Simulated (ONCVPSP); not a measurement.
## Mg: ONCV pseudisation with LDA (Perdew-Wang 92), scalar-relativistic reference atom.

The input file (ONCVPSP 4.0.1):

```
# ATOM AND REFERENCE CONFIGURATION
# atsym  z   nc   nv     iexc    psfile
  Mg 12.00    1    4  -001012      upf
#
#   n    l    f
    1    0    2.00
    2    0    2.00
    2    1    6.00
    3    0    1.00
    3    1    1.00
#
# PSEUDOPOTENTIAL AND OPTIMIZATION
# lmax
    2
#
#   l,   rc,      ep,       ncon, nbas, qcut
    0    1.25    0.00    5    9    7.70
    1    1.55    0.00    4    8   10.50
    2    1.20    0.30    4    7    9.50
#
# LOCAL POTENTIAL
# lloc, lpopt,  rc(5),   dvloc0
    4    5    0.90    6.00
#
# VANDERBILT-KLEINMAN-BYLANDER PROJECTORs
# l, nproj, debl
    0    2    0.60
    1    3    3.50
    2    2    3.20
#
# MODEL CORE CHARGE
# icmod, fcfact, rcfact
    2    0.15    0.75
#
# LOG DERIVATIVE ANALYSIS
# epsh1, epsh2, depsh
   -4.00    5.00    0.02
#
# OUTPUT GRID
# rlmax, drl
    6.00    0.01
#
# TEST CONFIGURATIONS
# ncnf
    4
# nvcnf
#   n    l    f
    4
    2    0    2.00
    2    1    6.00
    3    0    2.00
    3    1    0.00
#
    4
    2    0    2.00
    2    1    6.00
    3    0    1.00
    3    1    0.00
#
    4
    2    0    2.00
    2    1    6.00
    3    0    0.00
    3    1    0.00
#
    4
    2    0    2.00
    2    1    6.00
    3    0    0.00
    3    1    1.00
#
```

Command:

```bash
oncvpsp.x < Mg.dat > Mg.out
```

The program printed (shortened: citation, most of the input echo, consistency checks and plot data are left out):

```
ONCVPSP  (Optimized Norm-Conservinng Vanderbilt PSeudopotential)
scalar-relativistic version 4.0.1

#   n    l    f        energy (Ha)
    1    0    2.00    -4.6139548E+01
    2    0    2.00    -2.9899869E+00
    2    1    6.00    -1.7924299E+00
    3    0    1.00    -2.1186727E-01
    3    1    1.00    -7.8133973E-02

Reference configufation results
  iterations    25
  all-electron total energy (Ha)   -1.99326824D+02

Begin loop to  construct optimized pseudo wave functions
and semi-local pseudopoentials for all angular momenta

Calculating optimized projector #   1

 for l=   0

    Fraction of norm inside rc  0.942969
    Optimizing pswf for qcut=   7.71 a_B^-1,  ecut=  29.71 Ha
    Residual kinetic energy error=  7.19D-06 Ha

    Energy error per electron        Cutoff
         Ha          eV             Ha
         0.01000     0.27211       15.58
         0.00100     0.02721       20.73
         0.00010     0.00272       25.00
         0.00001     0.00027       29.59

Calculating optimized projector #   2

 for l=   0

    Fraction of norm inside rc  0.035136
    Optimizing pswf for qcut=   7.71 a_B^-1,  ecut=  29.71 Ha
    Residual kinetic energy error=  9.59D-06 Ha

    Energy error per electron        Cutoff
         Ha          eV             Ha
         0.01000     0.27211        9.74
         0.00100     0.02721       15.05
         0.00010     0.00272       19.54
         0.00001     0.00027       27.70

   Wellstate for l =  1  n =  5
     eigenvalue =   3.4219
     asymptotic potential =   3.9219
     half-point radius =  3.2350

Calculating optimized projector #   1

 for l=   1

    Fraction of norm inside rc  0.971003
    Optimizing pswf for qcut=  10.49 a_B^-1,  ecut=  55.06 Ha
    Residual kinetic energy error=  9.42D-08 Ha

    Energy error per electron        Cutoff
         Ha          eV             Ha
         0.01000     0.27211       31.44
         0.00100     0.02721       37.99
         0.00010     0.00272       43.53
         0.00001     0.00027       47.83

Calculating optimized projector #   2

 for l=   1

    Fraction of norm inside rc  0.027360
    Optimizing pswf for qcut=  10.49 a_B^-1,  ecut=  55.06 Ha
    Residual kinetic energy error=  6.66D-08 Ha

    Energy error per electron        Cutoff
         Ha          eV             Ha
         0.01000     0.27211       21.63
         0.00100     0.02721       31.53
         0.00010     0.00272       39.21
         0.00001     0.00027       45.50

Calculating optimized projector #   3

 for l=   1

    Fraction of norm inside rc  0.127081
    Optimizing pswf for qcut=  10.49 a_B^-1,  ecut=  55.06 Ha
    Residual kinetic energy error=  9.84D-06 Ha

    Energy error per electron        Cutoff
         Ha          eV             Ha
         0.01000     0.27211       34.61
         0.00100     0.02721       43.15
         0.00010     0.00272       49.62
         0.00001     0.00027       55.02

   Wellstate for l =  2  n =  3
     eigenvalue =   0.3000
     asymptotic potential =   0.8000
     half-point radius =  4.9685

   Wellstate for l =  2  n =  5
     eigenvalue =   3.5000
     asymptotic potential =   4.0000
     half-point radius =  3.1924

Calculating optimized projector #   1

 for l=   2

    Fraction of norm inside rc  0.014800
    Optimizing pswf for qcut=   9.50 a_B^-1,  ecut=  45.13 Ha
    Residual kinetic energy error=  1.15D-06 Ha

    Energy error per electron        Cutoff
         Ha          eV             Ha
         0.01000     0.27211        4.90
         0.00100     0.02721       14.50
         0.00010     0.00272       26.78
         0.00001     0.00027       36.96

Calculating optimized projector #   2

 for l=   2

    Fraction of norm inside rc  0.111754
    Optimizing pswf for qcut=   9.50 a_B^-1,  ecut=  45.13 Ha
    Residual kinetic energy error=  1.01D-04 Ha

    Energy error per electron        Cutoff
         Ha          eV             Ha
         0.01000     0.27211       22.77
         0.00100     0.02721       35.11
         0.00010     0.00272       45.07
         0.00001     0.00027       79.34

Construct Vanderbilt / Kleinmman-Bylander projectors

B matrix Hermiticity error, ll=   0
   1   2    1.6228E-04

  Orthonormal projector coefficients -3.0856E+00  1.1914E+00

B matrix Hermiticity error, ll=   1
   1   2    5.9829E-05
   1   3    2.8851E-04
   2   3   -5.8503E-05

  Orthonormal projector coefficients -1.1321E+01 -4.9141E+00 -7.5360E-01

B matrix Hermiticity error, ll=   2
   1   2   -2.7250E-05

  Orthonormal projector coefficients -6.1478E+00 -8.6359E-01

Model core correction analysis
  based on d2Exc/dn_idn_j

d2excae - all-electron derivatives

   -6.697730D-02   -6.157589D-02   -3.686920D-03   -1.489893D-03
   -6.157654D-02   -6.433839D-02   -4.414088D-03   -1.964868D-03
   -3.686539D-03   -4.413095D-03   -4.014369D-02   -2.885165D-02
   -1.489928D-03   -1.964856D-03   -2.885743D-02   -2.985299D-02

d2excps - pseudofunction derivatives with no core correction

   -7.459559D-02   -6.237948D-02   -4.358878D-03   -1.720008D-03
   -6.238063D-02   -6.180093D-02   -4.261222D-03   -1.871290D-03
   -4.358856D-03   -4.260215D-03   -4.018499D-02   -2.885666D-02
   -1.720107D-03   -1.871278D-03   -2.886244D-02   -2.985099D-02

rms 2nd derivative error    2.043969E-03

amplitude prefactor, scale prefactor
    4.1658    1.3873

d2excps - pseudofunction derivatives with core correction

   -6.725977D-02   -6.048528D-02   -3.925743D-03   -1.652870D-03
   -6.048541D-02   -6.111332D-02   -4.152413D-03   -1.847458D-03
   -3.925401D-03   -4.151396D-03   -4.015935D-02   -2.885279D-02
   -1.652926D-03   -1.847444D-03   -2.885858D-02   -2.985017D-02

rms 2nd derivative error    9.080489E-04

Pseudoatom total energy  -59.858759

Diagnostic tests using Vanderbilt-Kleinman-Bylander pseudopotentials
  1 or more projectors used as specified by nproj input data

   l    rcore       rmatch      e in        delta e   norm test  slope test

   0   1.2551844   1.2932945  -2.9899869   0.0000057   1.0001320   1.0001224
   0   1.2551844   1.2932945  -0.2118673   0.0000031   1.0000307   1.0000248

   1   1.5568072   1.6040752  -1.7924299  -0.0000003   1.0001128   1.0001098
   1   1.5568072   1.6040752  -0.0781340   0.0000015   1.0000242   1.0000218
   1   1.5568072   1.6040752   3.4218660   0.0000082   1.0002268   1.0002268

   2   1.2037094   1.2402566   0.3000000   0.0000208   1.0000591   1.0000591
   2   1.2037094   1.2402566   3.5000000   0.0000381   1.0001810   1.0001810

 Testing for bound ghosts
   n   l    E NL Schr. Eq   E Basis Diag.   E Cutoff

   1   0       -2.989981       -2.989973    222.14
   2   0       -0.211864       -0.017830    222.14

   2   1       -1.792430       -1.792413    163.68
   3   1       -0.078133        0.067061    163.68

 Testing for highly-localized positive-energy ghosts
       l    <radius>/rc     E Basis Diag.   E Cutoff

Test configuration 0

   n   l     f        eae           eps        diff
   1   0  2.0000  -46.13954840
   2   0  2.0000   -2.98998691   -2.98998118    5.73D-06
   2   1  6.0000   -1.79242991   -1.79243020   -2.93D-07
   3   0  1.0000   -0.21186727   -0.21186413    3.14D-06
   3   1  1.0000   -0.07813397   -0.07813251    1.46D-06

    Total energies and differences
      AE_ref= -1.99326824D+02  AE_tst= -1.99326824D+02  dif=  0.00D+00
      PS_ref= -5.98587591D+01  PS_tst= -5.98587591D+01  dif= -6.32D-13
      PSP excitation error=  6.32D-13

Test configuration 1

   n   l     f        eae           eps        diff
   1   0  2.0000  -46.06248790
   2   0  2.0000   -2.91410945   -2.91300152    1.11D-03
   2   1  6.0000   -1.71714805   -1.71643753    7.11D-04
   3   0  2.0000   -0.17573143   -0.17571239    1.90D-05

    Total energies and differences
      AE_ref= -1.99326824D+02  AE_tst= -1.99456229D+02  dif= -1.29D-01
      PS_ref= -5.98587591D+01  PS_tst= -5.99881553D+01  dif= -1.29D-01
      PSP excitation error= -8.72D-06

Test configuration 2

   n   l     f        eae           eps        diff
   1   0  2.0000  -46.40244118
   2   0  2.0000   -3.24899108   -3.24878259    2.08D-04
   2   1  6.0000   -2.05151212   -2.05085022    6.62D-04
   3   0  1.0000   -0.42340313   -0.42339609    7.05D-06

    Total energies and differences
      AE_ref= -1.99326824D+02  AE_tst= -1.99159742D+02  dif=  1.67D-01
      PS_ref= -5.98587591D+01  PS_tst= -5.96916810D+01  dif=  1.67D-01
      PSP excitation error=  3.90D-06

Test configuration 3

   n   l     f        eae           eps        diff
   1   0  2.0000  -46.81771190
   2   0  2.0000   -3.65502956   -3.65672960   -1.70D-03
   2   1  6.0000   -2.45626538   -2.45602838    2.37D-04

    Total energies and differences
      AE_ref= -1.99326824D+02  AE_tst= -1.98606909D+02  dif=  7.20D-01
      PS_ref= -5.98587591D+01  PS_tst= -5.91387955D+01  dif=  7.20D-01
      PSP excitation error= -4.84D-05

Test configuration 4

   n   l     f        eae           eps        diff
   1   0  2.0000  -46.46872350
   2   0  2.0000   -3.31487749   -3.31629746   -1.42D-03
   2   1  6.0000   -2.11652251   -2.11711152   -5.89D-04
   3   1  1.0000   -0.28932548   -0.28934174   -1.63D-05

    Total energies and differences
      AE_ref= -1.99326824D+02  AE_tst= -1.98998412D+02  dif=  3.28D-01
      PS_ref= -5.98587591D+01  PS_tst= -5.95303224D+01  dif=  3.28D-01
      PSP excitation error= -2.45D-05
```

The run took about 4.9 s on one core of a shared server CPU.
